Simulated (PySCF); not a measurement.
## Deuteron quadrupole couplings in `C=CCP(CC)CCP`

C₇H₁₆P₂.
Geometry (GFN2-xTB, Å), atoms numbered from 1 in this order:
```xyz
25
C7H16P2 angstrom
C     -1.1483   -3.0019    0.8706
C     -1.5965   -2.1123    0.0027
C     -1.6281   -0.6455    0.2464
P     -0.4187    0.2294   -0.8906
C     -0.5789    1.9429   -0.1677
C     -1.8127    2.6690   -0.6874
C      1.1332   -0.2859    0.0123
C      2.3859    0.2065   -0.6959
P      3.9710   -0.2993    0.1347
H     -1.1319   -4.0558    0.6521
H     -0.7879   -2.7120    1.8447
H     -1.9508   -2.4292   -0.9697
H     -1.3871   -0.4116    1.2873
H     -2.6192   -0.2495    0.0078
H     -0.5980    1.8822    0.9251
H      0.3172    2.4962   -0.4626
H     -1.7868    2.7303   -1.7735
H     -2.7232    2.1480   -0.3980
H     -1.8573    3.6803   -0.2859
H      1.1292   -1.3800    0.0445
H      1.0981    0.0864    1.0419
H      2.4183   -0.1760   -1.7205
H      2.3958    1.2988   -0.7619
H      3.5628    0.0441    1.4246
H      3.6030   -1.6308    0.3283
```

Level: PBE0/pcSseg-1 (PySCF, non-relativistic); Q(2H) = 0.00286 b; rigid geometry, the same for H and D, with no vibrational averaging.

Question: Rank these positions by the coupling χzz of a deuteron there, largest first.
A. H12 (vinylic hydrogen)
B. H24 (P–H hydrogen)
C. H18 (methyl hydrogen)
D. H10 (vinylic hydrogen)
E. H22 (methylene hydrogen)

Answer: D (228 kHz), A (217 kHz), C (211 kHz), E (202 kHz), B (134 kHz).

Question: Tabulate Vzz, the asymmetry η and χzz = 234.96 MHz × Q × Vzz for every hydrogen position.

Answer: 
| atom | bonded to | bond length (Å) | Vzz (au) | η | χzz (kHz) |
| --- | --- | --- | --- | --- | --- |
| H10 | C1 | 1.076 | 0.3394 | 0.05 | 228 |
| H11 | C1 | 1.078 | 0.3351 | 0.06 | 225 |
| H12 | C2 | 1.082 | 0.3230 | 0.05 | 217 |
| H13 | C3 | 1.094 | 0.3029 | 0.03 | 204 |
| H14 | C3 | 1.094 | 0.3052 | 0.02 | 205 |
| H15 | C5 | 1.095 | 0.3023 | 0.02 | 203 |
| H16 | C5 | 1.094 | 0.3048 | 0.02 | 205 |
| H17 | C6 | 1.088 | 0.3120 | 0.02 | 210 |
| H18 | C6 | 1.088 | 0.3141 | 0.03 | 211 |
| H19 | C6 | 1.089 | 0.3137 | 0.02 | 211 |
| H20 | C7 | 1.095 | 0.2970 | 0.02 | 200 |
| H21 | C7 | 1.095 | 0.3005 | 0.03 | 202 |
| H22 | C8 | 1.094 | 0.3006 | 0.02 | 202 |
| H23 | C8 | 1.094 | 0.3020 | 0.04 | 203 |
| H24 | P9 | 1.396 | 0.1997 | 0.08 | 134 |
| H25 | P9 | 1.395 | 0.2002 | 0.08 | 135 |

Question: Average by the element that carries the hydrogen.

Answer: on C: 209 kHz over 14 positions, mean bond length 1.090 Å; on P: 134 kHz over 2 positions, mean bond length 1.395 Å.

Question: How does χzz go with the bond length over the 14 C–H bonds?

Answer: A straight-line fit has a slope of -13.7 kHz for each 0.01 Å, with a correlation coefficient of -0.99, over lengths from 1.076 to 1.095 Å. The longer bonds have the smaller couplings here.

Question: Give the 2H NMR doublet splittings at H22 for a magnetic field along the z, y and x axes of the gradient: 3χ/2, 3χ(1 + η)/4, 3χ(1 − η)/4.

Answer: With |χ| = 202.0 kHz and η = 0.025: 303, 155 and 148 kHz, to first order and without motion.

One conformer (not necessarily the lowest) at the GFN2-xTB geometry, without solvent, vibrations or thermal averaging. GFN2-xTB bond lengths can be off by several hundredths of an ångström, more for odd bonds, and the gradients follow them. With a basis this small, the couplings can be 20 % off.

Run time: the PBE0/pcSseg-1 NMR shielding run behind this (25 atoms in its input) took 71 s of wall time on one thread (processor not recorded).
